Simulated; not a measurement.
Polarisabilities and homonuclear dispersion coefficients (atomic units). Code: a radial shooting solver on a logarithmic mesh with Libxc functionals. Model: non-relativistic Kohn-Sham, LB94 model potential, spin-unpolarised, spherical densities, point nucleus. Response by self-consistent Sternheimer equations with the Hartree and adiabatic LDA kernel. For heavy and open-shell atoms this level of theory can miss by tens of per cent. "Uncoupled" leaves out the induced potential. Quadrupole and octupole values are given only where no p, d or f shell is open. The Sternheimer factor gamma scales a distant field gradient at the nucleus by 1 - gamma.

| species | configuration | alpha1 (bohr^3) | alpha1, uncoupled | alpha2 (bohr^5) | alpha3 (bohr^7) | C6 | C8 | Sternheimer gamma | recommended alpha1 |
|---|---|---|---|---|---|---|---|---|---|
| O | [He] 2s2 2p4 | 5.033 | 6.161 | - | - | 14.80 | - | - | 5.3 +/- 0.2 |
| Hg2+ | [Xe] 4f14 5d10 | 6.956 | 11.14 | 29.24 | 150.2 | 44.74 | 768.3 | -46.8 | - |
| Lr+ | [Rn] 5f14 7s2 | 80.56 | 152.8 | 409.7 | 15890 | 920.1 | 38550 | -133 | - |
| Cu | [Ar] 3d10 4s1 | 28.52 | 43.32 | 202.5 | 2808 | 156.4 | 6048 | -11.4 | 46.5 +/- 0.5 |
| Ag | [Kr] 4d10 5s1 | 35.78 | 59.48 | 271.9 | 4217 | 256.5 | 10650 | -26.8 | 55 +/- 8 |
| Ir2+ | [Xe] 4f14 5d7 | 8.761 | 13.58 | - | - | 56.23 | - | - | - |
| Zn2+ | [Ar] 3d10 | 2.484 | 3.154 | 7.230 | 24.43 | 6.599 | 73.08 | -9.88 | - |
| Be3+ | 1s1 | 0.01930 | 0.01947 | 0.004377 | 0.002539 | 0.001814 | 0.002349 | 0.0863 | - |
| Fr | [Rn] 7s1 | 260.6 | 355.4 | 14240 | 248200 | 3925 | 672400 | 16.3 | 317.8 +/- 2.4 |

Recommended values: Schwerdtfeger and Nagle, table of static dipole polarisabilities (2023 update), measured or computed.

Beside tabulated values, note that relativity, absent from the non-relativistic runs, is large for the heavy elements, and spin-unpolarised runs miss the spin-polarisation part of the exchange energy of open shells.

Cost: 9 timed runs behind this took 0.11 to 2.1 s of wall time each (median 1.2 s), on one thread (processor not recorded).
